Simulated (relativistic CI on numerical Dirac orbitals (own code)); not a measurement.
**Ra³⁵⁺: computed level list**

These numbers are calculated, not measured: Dirac-Coulomb-Breit CI, separate exchange-only KLI orbitals for each configuration, a model potential for QED, unscaled Slater integrals (own radial code, finite nucleus).

Configuration list (outside the closed core [Ar] 3d10 4p6 4d10): 4s2.4f7, 4s2.4f6.5s, 4s2.4f5.5s2, 4s.4f8, 4f9. Levels of other configurations are missing.

The lowest level is 4s2.4f7 8S°_7/2, with 43 % of that term; Hund's rules for 4s2.4f7 give 8S° with J = 7/2, in agreement.

```csv
No.,Configuration,Term,J,E (eV),%,jj configuration (%)
1,4s2.4f7,8S°,7/2,0.0000,43,4f7/2 (36)
2,4s2.4f7,8S°,7/2,7.1690,21,4f7/2 (56)
3,4s2.4f7,6P°,5/2,11.8766,25,4f5/2^5 4f7/2^2 (77)
4,4s2.4f7,4H°,9/2,12.5130,24,4f5/2^5 4f7/2^2 (89)
5,4s2.4f7,6I°,7/2,13.1490,23,4f5/2^5 4f7/2^2 (58)
6,4s2.4f7,6I°,17/2,13.6702,33,4f5/2^5 4f7/2^2 (79)
7,4s2.4f7,6P°,3/2,14.4654,41,4f5/2^5 4f7/2^2 (52)
8,4s2.4f7,6I°,11/2,14.9543,35,4f5/2^5 4f7/2^2 (68)
9,4s2.4f7,6I°,13/2,15.6771,36,4f5/2^5 4f7/2^2 (67)
10,4s2.4f7,6I°,15/2,16.5506,49,4f5/2^5 4f7/2^2 (45)
11,4s2.4f7,6I°,9/2,16.5814,20,4f5/2^5 4f7/2^2 (52)
12,4s2.4f7,4D°,7/2,17.4879,26,4f5/2^5 4f7/2^2 (58)
13,4s2.4f7,6D°,5/2,18.6656,20,4f5/2^5 4f7/2^2 (52)
14,4s2.4f7,6G°,11/2,19.4992,28,4f5/2^5 4f7/2^2 (62)
15,4s2.4f7,4F°,9/2,20.0842,21,4f5/2^4 4f7/2^3 (58)
16,4s2.4f7,6I°,7/2,20.5813,21,4f5/2^4 4f7/2^3 (52)
17,4s2.4f7,6I°,17/2,20.6106,32,4f5/2^4 4f7/2^3 (74)
18,4s2.4f7,4D°,3/2,21.0462,28,4f5/2^4 4f7/2^3 (46)
19,4s2.4f7,6P°,5/2,21.1168,37,4f5/2^4 4f7/2^3 (55)
20,4s2.4f7,6H°,13/2,21.1431,22,4f5/2^5 4f7/2^2 (62)
21,4s2.4f7,6I°,11/2,21.6388,28,4f5/2^4 4f7/2^3 (59)
22,4s2.4f7,6D°,1/2,21.9618,77,4f5/2^4 4f7/2^3 (59)
23,4s2.4f7,6D°,3/2,22.2530,30,4f5/2^4 4f7/2^3 (72)
24,4s2.4f7,6I°,13/2,22.4458,30,4f5/2^4 4f7/2^3 (48)
25,4s2.4f7,4F°,7/2,22.5137,22,4f5/2^5 4f7/2^2 (53)
26,4s2.4f7,4D°,1/2,23.4041,50,4f5/2^4 4f7/2^3 (45)
27,4s2.4f7,4I°,15/2,23.7744,22,4f5/2^5 4f7/2^2 (44)
28,4s2.4f7,4N°,19/2,23.9565,39,4f5/2^4 4f7/2^3 (96)
29,4s2.4f7,4N°,23/2,24.0697,46,4f5/2^4 4f7/2^3 (95)
30,4s2.4f7,4G°,9/2,24.1270,22,4f5/2^4 4f7/2^3 (54)
31,4s2.4f7,4G°,9/2,24.5648,21,4f5/2^4 4f7/2^3 (55)
32,4s2.4f7,4L°,13/2,24.7743,29,4f5/2^4 4f7/2^3 (91)
33,4s2.4f7,6G°,7/2,25.1859,31,4f5/2^4 4f7/2^3 (74)
34,4s2.4f7,4K°,11/2,25.5010,30,4f5/2^4 4f7/2^3 (88)
35,4s2.4f7,6G°,5/2,25.6440,26,4f5/2^4 4f7/2^3 (62)
36,4s2.4f7,4N°,21/2,25.7369,51,4f5/2^4 4f7/2^3 (85)
37,4s2.4f7,4L°,15/2,25.9056,46,4f5/2^4 4f7/2^3 (80)
38,4s2.4f7,6H°,5/2,26.6378,18,4f5/2^4 4f7/2^3 (63)
39,4s2.4f7,4H°,11/2,26.6858,33,4f5/2^4 4f7/2^3 (90)
40,4s2.4f7,2P°,3/2,26.8136,24,4f5/2^5 4f7/2^2 (41)
41,4s2.4f7,2G°,7/2,26.8840,19,4f5/2^4 4f7/2^3 (48)
42,4s2.4f7,6G°,9/2,27.0987,22,4f5/2^4 4f7/2^3 (77)
43,4s2.4f7,6F°,5/2,27.7449,21,4f5/2^4 4f7/2^3 (58)
44,4s2.4f7,6F°,3/2,28.0432,39,4f5/2^4 4f7/2^3 (64)
45,4s2.4f7,2I°,11/2,28.0783,23,4f5/2^4 4f7/2^3 (74)
```

Energies count from the lowest computed level; ° marks odd parity. Filled j subshells are mostly left out of the jj labels.

The mean weight of the leading LS term, summed over parents, in these 45 levels is 31 %, and that of the leading jj configuration (from the same eigenvectors) 64 %, so jj coupling describes them better and the LS labels are nominal.

At this charge energies of transitions that change n are usually good to better than 1 %, and those within a shell (Δn = 0) to a few per cent. Terms inside the open d or f shell come out 10 to 20 % too wide with unscaled integrals.

LS names give the leading component of a level, which can be under half, so a name can repeat, a term be missing and a line seem to break the LS rules.

Time and hardware: the run behind this took 0.59 s of wall time on one thread (processor not recorded).
